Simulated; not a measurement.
P10+, 5 electrons, occupied as [He] 2s2 2p1.

Method: scalar-relativistic Kohn-Sham, OLYP, spin-polarised, spherical densities, point nucleus; open shells are filled with parallel spins first; computed with a radial shooting solver on a logarithmic mesh with Libxc functionals.

Energy parts (hartree):
total: -277.02037
kinetic: 278.33304
electron-nucleus: -586.84613
Hartree: 45.00510
exchange-correlation: -13.51238

Orbitals (lengths in bohr, moments of r in powers of bohr; r(max) is where P^2 peaks):
orbital  occ.  eigenvalue (hartree)      <r^4>   r(max)
1s up       1             -91.79432  0.0005213  0.06756
1s down     1             -91.69152  0.0005163  0.06752
2s up       1             -17.95308    0.09669   0.3852
2s down     1             -17.67193    0.09983   0.3873
2p up       1             -16.64380    0.07052   0.3130
2p down     0             -16.30116    0.07391   0.3162

The highest occupied level is 2p up at -452.90 eV. The density falls to 0.001 e/bohr^3 at r = 1.27 bohr. For comparison, the ionisation energy in NIST's Atomic Spectra Database is 479.44 eV (semi-empirical). In exact Kohn-Sham theory the highest level is minus the ionisation energy, but local and semilocal functionals leave it too shallow, through self-interaction and a potential that decays too fast; potentials with the right tail come closer. Summed over all electrons, <r^2> = 0.7019 bohr^2, which gives a Langevin (diamagnetic) susceptibility term of -0.556 x 10^-6 cm^3/mol. Spin moment in Bohr magnetons: 1.

The calculation behind this needed 0.08 s on one thread (processor not recorded).
